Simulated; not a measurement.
input.yaml

```yaml
crystal:
  periodic: [false, false, false]
  atoms:
    - { symbol: Zr, position_ang: [0.0009, 0.1955, 0.1922] }
    - { symbol: F, position_ang: [1.0386, -0.9368, -1.863] }
    - { symbol: O, position_ang: [-0.9874, -1.4022, 0.2645] }
    - { symbol: O, position_ang: [-1.1734, 1.4393, -0.5873] }
    - { symbol: O, position_ang: [0.235, 0.7746, 1.9595] }
    - { symbol: H, position_ang: [1.8896, -0.545, -1.089] }
    - { symbol: H, position_ang: [2.4301, -0.1573, -0.3641] }
    - { symbol: H, position_ang: [-0.854, -1.9175, -0.547] }
    - { symbol: H, position_ang: [-2.1342, 1.399, -0.4942] }
    - { symbol: H, position_ang: [-0.4454, 1.1504, 2.5284] }
basis:
  gaussian: { orbitals: def2-SVP }
hamiltonian:
  xc: hf
relax:
  f_tol: 0.15
  max_steps: 25
  restrain:
    - { distance: [0, 6], at: 2.06, k: 30.0 }
    - { distance: [5, 1], at: 0.88, k: 30.0 }
    - { distance: [0, 1], at: 3.62, k: 30.0 }
    - { distance: [5, 6], at: 1.92, k: 30.0 }
```

Command:

```bash
$ dft run input.yaml --threads 2 --pin off --max-ram 3072MiB --backend cpu --events-out ev --progress --plain --runs-dir out
```

Hardware: 2 threads of Arm Neoverse V2, with other jobs on the host.

Roughly how long does this run take, and how much memory?

16 s, with a peak of 0.23 GiB, for 10 ionic steps.
